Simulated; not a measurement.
Polarisability of neutral radium, [Rn] 7s2, at imaginary frequency. Method: scalar-relativistic Kohn-Sham, LB94 model potential, spin-polarised, spherical densities, finite nucleus; Fermi nuclear charge, rms radius 5.7211 fm; computed with a radial shooting solver on a logarithmic mesh with Libxc functionals. Response by self-consistent Sternheimer equations with the Hartree and adiabatic LDA kernel, the relativistic mass of each level held fixed and spin-orbit coupling left out.

w (hartree)  alpha1(iw) (bohr^3)  alpha2(iw) (bohr^5)
0.00266                    168.3                 5073
0.0143                     166.1                 4936
0.0360                     155.2                 4324
0.0697                     128.5                 3225
0.118                      91.07                 2149
0.186                      57.83                 1346
0.280                      35.64                801.8
0.413                      22.39                459.7
0.605                      14.30                255.8
0.892                      8.941                137.4
1.35                       5.255                69.46
2.12                       2.832                31.68
3.59                       1.342                12.26
6.94                      0.4918                3.606
17.5                      0.1115               0.6114

Static values: alpha1 = 168.4 bohr^3 (24.95 angstrom^3; uncoupled 284.9), alpha2 = 5078 bohr^5, alpha3 = 108500 bohr^7. C6 = 2903, C8 = 373700, triple-dipole C9 = 346100 atomic units. One-pole (London) frequency 4 C6 / (3 alpha1^2) = 0.137 hartree, against 0.223 for minus the highest occupied eigenvalue. Recommended static value: 246 bohr^3 (Schwerdtfeger and Nagle, 2023 table).

Time and hardware: the run behind this took 1.9 s (wall time) on one thread (processor not recorded).
